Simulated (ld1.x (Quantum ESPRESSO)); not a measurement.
# rhodium (Rh): TM pseudisation with LDA (PZ), fully relativistic reference atom.

The input file (ld1.x (Quantum ESPRESSO) 7.5):

```
&input
   title='Rh', zed=45., rel=2, dft='PZ', iswitch=3,
   config='[Kr] 4d8 4f-2 5s0.75 5p0', rel_dist='average',
   nld=7, rlderiv=1.75, eminld=-8.0, emaxld=5.0, deld=0.04
 /
 &inputp
   pseudotype=2, tm=.true., lloc=2,
   nlcc=.true., rcore=1.00,
   file_pseudopw='Rh.UPF', file_wfcaegen='ae.wfc', file_wfcncgen='nc.wfc', file_beta='beta', file_chi='chi'
 /
4
4S  1  0   2.00   0.00  1.45  1.45  0.0
4P  2  1   6.00   0.00  1.25  1.25  0.0
4F  4  3  -2.00   0.30  1.20  1.20  0.0
4D  3  2   8.00   0.00  1.60  1.60  0.0
 &test
   configts(1)='4s2 4p6 4d8 5s0.75 5p0'
 /
```

Command:

```bash
ld1.x < Rh.in > Rh.out
```

The program printed (shortened: banner, matrices, multipoles, cross overlaps and the repeated all-electron block are left out):

```
Program LD1 v.7.5
     --------------------------- All-electron run ----------------------------

     Rh
     dirac relativistic calculation

     atomic number is 45.00
     dft =PZ   lsd =0 sic =0 latt =0  beta=0.20 tr2=1.0E-14
     Exchange-correlation= PZ
                           (   1   1   0   0   0   0   0)
     mesh =1233 r(mesh) =  98.82371 a.u. xmin = -7.00 dx = 0.01250
     1 Ry =  13.60569312 eV, c = 137.03599908

     n l j   nl                  e(Ry)          e(Ha)          e(eV)
     Spin orbit split results
     1 0 0.5 1S 1( 2.00)     -1690.3503      -845.1751    -22998.3870
     2 0 0.5 2S 1( 2.00)      -245.1785      -122.5893     -3335.8237
     2 1 0.5 2P 1( 2.00)      -227.1595      -113.5797     -3090.6622
     2 1 1.5 2P 1( 4.00)      -216.5470      -108.2735     -2946.2722
     3 0 0.5 3S 1( 2.00)       -43.8859       -21.9429      -597.0977
     3 1 0.5 3P 1( 2.00)       -36.8266       -18.4133      -501.0509
     3 1 1.5 3P 1( 4.00)       -35.0001       -17.5000      -476.2005
     4 0 0.5 4S 1( 2.00)        -6.1974        -3.0987       -84.3205
     4 1 0.5 4P 1( 2.00)        -4.0460        -2.0230       -55.0485
     4 1 1.5 4P 1( 4.00)        -3.7551        -1.8776       -51.0912
     3 2 1.5 3D 1( 4.00)       -22.4521       -11.2260      -305.4758
     3 2 2.5 3D 1( 6.00)       -22.0915       -11.0457      -300.5696
     4 2 1.5 4D 1( 3.20)        -0.6025        -0.3012        -8.1970
     4 2 2.5 4D 1( 4.80)        -0.5733        -0.2866        -7.7999
     5 0 0.5 5S 1( 0.75)        -0.4519        -0.2259        -6.1479
     5 1 0.5 5P 1( 0.00)        -0.1706        -0.0853        -2.3213
     5 1 1.5 5P 1( 0.00)        -0.1590        -0.0795        -2.1633
     Averaged results
     1 0     1S 1( 2.00)     -1690.3503      -845.1751    -22998.3870
     2 0     2S 1( 2.00)      -245.1785      -122.5893     -3335.8237
     2 1     2P 1( 6.00)      -220.0845      -110.0423     -2994.4022
     3 0     3S 1( 2.00)       -43.8859       -21.9429      -597.0977
     3 1     3P 1( 6.00)       -35.6089       -17.8045      -484.4840
     4 0     4S 1( 2.00)        -6.1974        -3.0987       -84.3205
     4 1     4P 1( 6.00)        -3.8521        -1.9260       -52.4103
     3 2     3D 1(10.00)       -22.2357       -11.1178      -302.5321
     4 2     4D 1( 8.00)        -0.5850        -0.2925        -7.9587
     5 0     5S 1( 0.75)        -0.4519        -0.2259        -6.1479
     5 1     5P 1( 0.00)        -0.1629        -0.0814        -2.2160

     final scf error:  1.8E-15 reached in  31 iterations

     Etot =   -9560.719093 Ry,   -4780.359546 Ha, -130080.210008 eV

     Ekin =    9964.801959 Ry,    4982.400979 Ha,  135578.037483 eV
     Encl =  -23149.597910 Ry,  -11574.798955 Ha, -314966.325085 eV
     Eh   =    3892.215767 Ry,    1946.107883 Ha,   52956.293292 eV
     Exc  =    -268.138908 Ry,    -134.069454 Ha,   -3648.215698 eV

     normalization and overlap integrals

     s(1S/1S) =  1.000000  <r> =   0.0327  <r2> =    0.0014  r(max) =   0.0211
     s(2S/2S) =  1.000000  <r> =   0.1417  <r2> =    0.0237  r(max) =   0.1201
     s(2P/2P) =  1.000000  <r> =   0.1204  <r2> =    0.0178  r(max) =   0.0936
     s(2P/2P) =  1.000000  <r> =   0.1252  <r2> =    0.0191  r(max) =   0.0971
     s(3S/3S) =  1.000000  <r> =   0.3912  <r2> =    0.1753  r(max) =   0.3520
     s(3P/3P) =  1.000000  <r> =   0.3835  <r2> =    0.1712  r(max) =   0.3390
     s(3P/3P) =  1.000000  <r> =   0.3944  <r2> =    0.1808  r(max) =   0.3476
     s(4S/4S) =  1.000000  <r> =   0.9794  <r2> =    1.0888  r(max) =   0.8766
     s(4P/4P) =  1.000000  <r> =   1.0597  <r2> =    1.2901  r(max) =   0.9216
     s(4P/4P) =  1.000000  <r> =   1.0918  <r2> =    1.3699  r(max) =   0.9568
     s(3D/3D) =  1.000000  <r> =   0.3686  <r2> =    0.1626  r(max) =   0.2882
     s(3D/3D) =  1.000000  <r> =   0.3721  <r2> =    0.1655  r(max) =   0.2918
     s(4D/4D) =  1.000000  <r> =   1.5690  <r2> =    3.0614  r(max) =   1.1398
     s(4D/4D) =  1.000000  <r> =   1.5955  <r2> =    3.1726  r(max) =   1.1541
     s(5S/5S) =  1.000000  <r> =   3.1560  <r2> =   11.4578  r(max) =   2.6008
     s(5P/5P) =  1.000000  <r> =   4.3879  <r2> =   22.6311  r(max) =   3.4672
     s(5P/5P) =  1.000000  <r> =   4.5476  <r2> =   24.3008  r(max) =   3.5997

     ------------------------ End of All-electron run ------------------------

     --------------------- Generating NC pseudopotential ---------------------

      Generating local pot.: lloc=2, j= 1.50, matching radius rcloc =   1.6000

      Generating local pot.: lloc=2, j= 2.50, matching radius rcloc =   1.6000

      Computing core charge for nlcc:

       r > 1.01 : true rho core
       r < 1.01 : rho core = a sin(br)/r    a=   1.44  b=   2.84

      Integrated core pseudo-charge :   1.31

     Fully relativistic calculation: |psi|^2

     Wfc 4S LC norm =  0.99961848 SC norm =  0.00038023 missing  0.00000128

     Wfc 4P LC norm =  0.99967268 SC norm =  0.00032659 missing  0.00000074

     Wfc 4P LC norm =  0.99968895 SC norm =  0.00030743 missing  0.00000361

      Wfc   4S  rcut= 1.445  Using Troullier-Martins method

      Wfc   4P  rcut= 1.244  Using Troullier-Martins method

      Wfc   4P  rcut= 1.244  Using Troullier-Martins method

      Wfc   4F  rcut= 1.213  Using Troullier-Martins method

      Wfc   4F  rcut= 1.213  Using Troullier-Martins method

     ------------------- End of pseudopotential generation -------------------

     Computing logarithmic derivative in   1.75437
     Computing logarithmic derivative in   1.75437
     Computing the partial wave expansion
     R is outside the sphere for l=    0 j= 0.50
     R is outside the sphere for l=    1 j= 0.50
     R is outside the sphere for l=    1 j= 1.50
       no projector for channel:   2
       no projector for channel:   2
     R is outside the sphere for l=    3 j= 2.50
     R is outside the sphere for l=    3 j= 3.50

     ---------------------- Testing the pseudopotential ----------------------

     Rh
     dirac relativistic calculation

     atomic number is 45.00   valence charge is 17.00
     dft =PZ   lsd =0 sic =0 latt =0  beta=0.20 tr2=1.0E-14
     mesh =1233 r(mesh) =  98.82371 xmin = -7.00 dx = 0.01250

     n l  j  nl             e AE (Ry)       e PS (Ry)    De AE-PS (Ry)
     1 0 0.5 4S   1( 2.00)       -6.19744       -6.19744        0.00000
     2 1 0.5 4P   1( 2.00)       -4.04599       -4.04600        0.00001
     2 1 1.5 4P   1( 4.00)       -3.75513       -3.75520        0.00007
     3 2 1.5 4D   1( 3.20)       -0.60247       -0.58481       -0.01766  !
     3 2 2.5 4D   1( 4.80)       -0.57328       -0.58481        0.01153  !
     2 0 0.5 5S   1( 0.75)       -0.45186       -0.47450        0.02263  !
     3 1 0.5 5P   1( 0.00)       -0.17062       -0.17055       -0.00007
     3 1 1.5 5P   1( 0.00)       -0.15900       -0.15919        0.00019

     eps = 3.9E-15  iter = 12

     Etot =   -9560.719093 Ry,   -4780.359546 Ha, -130080.210008 eV
     Etotps =  -222.029601 Ry,    -111.014801 Ha,   -3020.866621 eV

     Ekin =      77.111991 Ry,      38.555995 Ha,    1049.162084 eV
     Encl =    -475.889820 Ry,    -237.944910 Ha,   -6474.810852 eV
     Ehrt =     187.094094 Ry,      93.547047 Ha,    2545.544826 eV
     Ecxc =     -23.566498 Ry,     -11.783249 Ha,    -320.638533 eV
     (Ecc =      -0.677774 Ry,      -0.338887 Ha,      -9.221586 eV)
     Epseu=      13.220631 Ry,       6.610316 Ha,     179.875853 eV

     ---------------------- End of pseudopotential test ----------------------
```

The potential misses its own reference levels by up to 0.3 eV. ld1.x takes every shell without a wave as core, so the model core holds the 5s electrons as well and exchange and correlation see them twice. This cancels in the reference configuration, but the file is broken for other ones, and its errors say nothing about a proper core correction.

Generation and configuration tests took about 2.3 s on one core of a shared server CPU.
